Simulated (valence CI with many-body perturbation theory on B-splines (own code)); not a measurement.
Ds LXXX: electric-dipole lines

Computed by configuration interaction combined with many-body perturbation theory (CI+MBPT): three valence electrons over a frozen Dirac-Fock core [Ar] 3d10, radial functions for each j: 11 s, 11 p, 10 d, 8 f, 5 g, 2 h, with the one-electron correlation potential Σ1 (screened to all orders), the two-electron term Σ2, the three-electron term Σ3, Breit, model QED; selected single and double excitations, second order for the rest, scaled by the run's own slope (own B-spline code, finite nucleus).

No measured spectrum was set against this ion. As an estimate, large intervals hold to a few tenths of a per cent, small ones and those within an open d or f shell to about a per cent.

Lines 101 to 150 of 600 in falling wavelength, among levels below 232.70 Ry, chosen from the strongest by gf and those to the six lowest levels. Wavelengths and rates use the calculated energies. Electric multipoles are in the length gauge, E1 and E2 with the static RPA response of the core. Weak lines are less certain than strong ones. Lines between different terms over intervals too small for the method are left out, as are lines whose strength nearly cancels. Where a level lies close to another of its J and parity, the split of strength between their lines is uncertain. The highest levels of a list are the least certain.

Levels are named by their leading jj configuration (3d3/2^4 stands for four electrons in 3d with j = 3/2), which in mixed levels can hold well under half, so a name can repeat and another be missing. Letters in brackets count levels of one name in rising energy.

```tsv
λ vac (nm)	Upper	Lower	A (s⁻¹)	S (a.u.)
3.679	(4p1/2 4p3/2 4f7/2) J=7/2 [b]	(4p1/2 4p3/2 4d5/2) J=7/2 [b]	1.12e+11	2.19e-02
3.678	(4p1/2 4p3/2 4f7/2) J=7/2 [a]	(4p1/2 4p3/2 4d5/2) J=5/2 [b]	2.96e+11	5.81e-02
3.659	(4p1/2 4p3/2 4f7/2) J=9/2 [b]	(4p1/2 4p3/2 4d5/2) J=7/2 [b]	2.92e+11	7.07e-02
3.653	(4s 4p3/2 4f7/2) J=3/2	(4s 4p3/2 4d5/2) J=1/2	4.17e+11	4.01e-02
3.653	(4s 4d3/2 4f7/2) J=9/2 [a]	(4s 4p3/2 4f5/2) J=7/2 [a]	1.55e+11	3.73e-02
3.651	(4s 4d5/2 4f7/2) J=9/2	(4s 4d5/2^2) J=9/2	2.41e+11	5.78e-02
3.642	(4s 4d3/2 4f7/2) J=7/2 [a]	(4s 4p3/2 4f5/2) J=5/2 [a]	1.40e+11	2.68e-02
3.623	(4p1/2 4p3/2 4f7/2) J=3/2	(4p1/2 4p3/2 4d5/2) J=1/2	3.59e+11	3.37e-02
3.612	(4s 4p3/2 4f7/2) J=9/2 [a]	(4s 4p3/2 4d5/2) J=7/2 [a]	3.15e+11	7.32e-02
3.611	(4s 4p3/2 4f7/2) J=7/2 [a]	(4s 4p3/2 4d5/2) J=7/2 [a]	1.56e+11	2.90e-02
3.608	(4p1/2 4p3/2 4f7/2) J=5/2 [b]	(4p1/2 4p3/2 4d5/2) J=3/2 [b]	3.47e+11	4.82e-02
3.596	(4s 4d3/2 4f7/2) J=3/2	(4s 4d3/2 4d5/2) J=1/2	3.32e+11	3.04e-02
3.590	(4s 4d3/2 4f7/2) J=7/2 [b]	(4s 4d3/2 4d5/2) J=5/2 [b]	3.43e+11	6.27e-02
3.586	(4s 4d3/2 4f7/2) J=5/2 [b]	(4s 4d3/2 4d5/2) J=3/2 [b]	3.33e+11	4.54e-02
3.575	(4s 4p1/2 4f7/2) J=7/2 [b]	(4s 4p1/2 4d5/2) J=5/2 [b]	5.78e+11	1.04e-01
3.572	(4s 4p1/2 4f7/2) J=5/2	(4s 4p1/2 4d5/2) J=3/2	7.07e+11	9.54e-02
3.568	(4s 4p3/2 4f7/2) J=5/2 [b]	(4s 4p3/2 4d5/2) J=3/2 [b]	4.69e+11	6.31e-02
3.564	(4s 4d3/2 4f7/2) J=5/2 [a]	(4s 4p3/2 4f5/2) J=3/2 [a]	1.67e+11	2.24e-02
3.562	(4s 4p3/2 4f7/2) J=5/2 [a]	(4s 4p3/2 4d5/2) J=3/2 [a]	4.98e+11	6.66e-02
3.539	(4s 4d3/2 4f7/2) J=3/2	(4s 4d3/2 4d5/2) J=3/2 [b]	1.88e+11	1.65e-02
3.534	(4s^2 4f7/2) J=7/2	(4s^2 4d5/2) J=5/2	7.35e+11	1.28e-01
3.529	(4p1/2^2 4f7/2) J=7/2	(4p1/2^2 4d5/2) J=5/2	5.48e+11	9.50e-02
3.525	(4s 4p3/2 4f7/2) J=7/2 [a]	(4s 4p3/2 4d5/2) J=5/2 [a]	4.62e+11	8.00e-02
3.525	(4s 4p1/2 4f7/2) J=7/2 [a]	(4s 4p1/2 4d5/2) J=5/2 [a]	6.54e+11	1.13e-01
3.517	(4s 4p1/2 4f7/2) J=9/2	(4s 4p1/2 4d5/2) J=7/2	5.48e+11	1.18e-01
3.516	(4s 4d3/2 4f7/2) J=5/2 [b]	(4s 4d3/2 4d5/2) J=5/2 [b]	1.99e+11	2.56e-02
3.512	(4p1/2 4p3/2 4f7/2) J=7/2 [b]	(4p1/2 4p3/2 4d5/2) J=5/2 [a]	4.12e+11	7.04e-02
3.511	(4p1/2 4p3/2 4f7/2) J=5/2 [a]	(4p1/2 4p3/2 4d5/2) J=3/2 [a]	5.65e+11	7.25e-02
3.508	(4s 4d3/2 4f7/2) J=7/2 [b]	(4s 4d3/2 4d5/2) J=7/2 [b]	1.32e+11	2.25e-02
3.500	(4s 4d3/2 4f7/2) J=5/2 [a]	(4s 4d3/2 4d5/2) J=3/2 [a]	3.80e+11	4.82e-02
3.484	(4s 4d3/2 4f7/2) J=7/2 [a]	(4s 4d3/2 4d5/2) J=5/2 [a]	3.81e+11	6.37e-02
3.480	(4s 4d3/2 4f7/2) J=9/2 [b]	(4s 4d3/2 4d5/2) J=7/2 [b]	4.64e+11	9.65e-02
3.477	(4s 4p3/2 4f7/2) J=9/2 [b]	(4s 4p3/2 4d5/2) J=7/2 [b]	5.92e+11	1.23e-01
3.461	(4s 4p3/2 4f7/2) J=3/2	(4s 4p3/2 4d5/2) J=3/2 [a]	3.14e+11	2.57e-02
3.452	(4s 4p3/2 4f7/2) J=5/2 [a]	(4s 4p3/2 4d5/2) J=5/2 [a]	2.48e+11	3.02e-02
3.444	(4s 4d3/2 4f7/2) J=9/2 [a]	(4s 4d3/2 4d5/2) J=7/2 [a]	3.70e+11	7.46e-02
3.433	(4p1/2 4p3/2 4f7/2) J=11/2	(4p1/2 4p3/2 4d5/2) J=9/2	6.35e+11	1.52e-01
3.425	(4p1/2 4p3/2 4f7/2) J=9/2 [a]	(4p1/2 4p3/2 4d5/2) J=7/2 [a]	7.78e+11	1.54e-01
3.414	(4p1/2 4p3/2 4f7/2) J=9/2 [b]	(4p1/2 4p3/2 4d5/2) J=9/2	1.53e+11	3.01e-02
3.400	(4s 4p3/2 4f7/2) J=11/2	(4s 4p3/2 4d5/2) J=9/2	7.66e+11	1.78e-01
3.396	(4s 4d3/2 4f7/2) J=11/2	(4s 4p3/2 4f5/2) J=9/2	3.78e+11	8.77e-02
3.390	(4p1/2 4p3/2 4f7/2) J=7/2 [a]	(4p1/2 4p3/2 4d5/2) J=7/2 [a]	1.49e+11	2.29e-02
3.385	(4p1/2 4p3/2 4f7/2) J=5/2 [b]	(4p1/2 4p3/2 4d5/2) J=5/2 [a]	2.08e+11	2.39e-02
3.375	(4p1/2 4p3/2 4f7/2) J=3/2	(4p1/2 4p3/2 4d5/2) J=3/2 [a]	2.03e+11	1.54e-02
3.351	(4s 4p3/2 4f7/2) J=9/2 [b]	(4s 4p3/2 4d5/2) J=7/2 [a]	2.32e+11	4.31e-02
3.343	(4s 4p3/2 4f7/2) J=9/2 [a]	(4s 4p3/2 4d5/2) J=9/2	2.14e+11	3.95e-02
3.019	(4s 4d5/2 4f5/2) J=11/2	(4s 4p3/2 4f7/2) J=9/2 [a]	1.50e+11	2.45e-02
2.937	(4s 4p1/2 4d5/2) J=5/2 [a]	(4s 4p1/2 4p3/2) J=3/2 [b]	2.18e+10	1.63e-03
2.927	(4s 4d5/2 4f5/2) J=9/2 [b]	(4s 4p3/2 4f7/2) J=7/2 [a]	3.21e+11	3.97e-02
2.907	(4s 4d3/2 4d5/2) J=7/2 [b]	(4s 4p3/2 4d3/2) J=5/2 [b]	2.00e+11	1.94e-02
```

The run behind this needed 1.8 min of wall time on one thread of Arm Neoverse V1. The host was shared with other jobs.
